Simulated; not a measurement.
Numerical settings for neutral einsteinium, [Rn] 5f11 7s2. Calculated with a radial shooting solver on a logarithmic mesh with Libxc functionals: scalar-relativistic Kohn-Sham, LDA (Slater exchange, Perdew-Wang correlation), spin-polarised, spherical densities, finite nucleus; open shells are filled with parallel spins first (spin-orbit coupling, left out, can overturn this in heavy ions); Fermi nuclear charge, rms radius 5.85 fm (estimated from 0.836 A^(1/3) + 0.57 fm). The defaults (mesh step 0.008 in ln r, mesh end at 40 bohr or more with all orbitals vanishing there, Anderson mixing 0.5 over 9 steps, residual threshold near 1e-9 with the energy settled to 1e-9 hartree or 1e-11 of itself, here a cap of 67 iterations) give E = -33778.335 hartree and 5f at -3.869 eV in 16 iterations. Run on one thread of a shared host, so times are rough (Intel(R) Xeon(R) 6975P-C): 0.27 s of CPU time, 0.27 s wall, 16 iterations on 2440 mesh points. Changes against that run (0 stands for a change within the tolerance of the run):

\begin{tabular}{lrrrrr}
setting & iterations & converged & E (mhartree) & e(5f) (meV) & CPU (s) \\ \hline
mesh step in ln r 0.003 & 16 & yes & 0 & 0 & 0.74 \\
mesh step in ln r 0.2 & 4 & no & diverged & - & 0.01 \\
mesh step in ln r 0.05 & 16 & yes & +0.734 & -0.0835 & 0.06 \\
mesh end (bohr) 8 & 16 & yes & +11.5 & +467 & 0.27 \\
mesh end (bohr) 400 & 16 & yes & 0 & 0 & 0.29 \\
residual threshold 0.01 & 11 & yes & 0 & -0.146 & 0.24 \\
residual threshold 1e-16 & 67 & no & 0 & 0 & 0.52 \\
mixing 0.05 & 67 & no & 0 & 0 & 1.4 \\
linear mixing, mixing 0.8 & 67 & no & +3.35e+04 & -2.4e+05 & 2.2 \\
linear mixing, mixing 0.5 & 47 & yes & 0 & 0 & 0.7 \\
mixing history 3 & 19 & yes & 0 & 0 & 0.3 \\
iteration cap 8 & 8 & no & +0.0137 & +3.81 & 0.17 \\
\end{tabular}

Settings that end as converged yet miss the energy by more than 1 mhartree: mesh end (bohr) 8 (+0.0115 hartree). A mesh that ends early acts as a hard wall.
